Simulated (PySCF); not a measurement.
Ionisation energy of Md⁵⁹⁺ by level of theory

Md⁵⁹⁺ [Kr] 4d6 (5D) → Md⁶⁰⁺ [Kr] 4d5 (6S), as a difference of total energies. Computed with PySCF 2.14 in an even-tempered Gaussian basis (18 s from 9.2 bohr⁻², ratio 2.5; 14 p from 12 bohr⁻², ratio 2.5; 8 d from 12 bohr⁻², ratio 2.5; 4 f from 53 bohr⁻², ratio 2.7; 3 g from 79 bohr⁻², ratio 2.7), with the spin-free X2C one-electron Hamiltonian (Gaussian nucleus). Correlated levels: outer shells: [Ar] 3d10 frozen; virtual orbitals above 40 to 60 times the deepest correlated orbital energy dropped. The calculations carry no spin-orbit coupling.

```
                method  ionisation energy (eV)
                   UHF                  3872.7
    MP2 (outer shells)                  3873.0
SCS-MP2 (outer shells)                  3873.1
   CCSD (outer shells)                  3873.0
CCSD(T) (outer shells)                  3873.0
```

Spin-orbit coupling is strong in these open shells (close to jj coupling). The scalar numbers leave it out and a first-order estimate fails, so it can dominate the gap to the real levels.

Breit and QED terms and the two-electron picture change are absent.

For comparison: 3845 ± 7 eV (theoretical estimate listed by NIST; NIST Atomic Spectra Database, ionization energies).
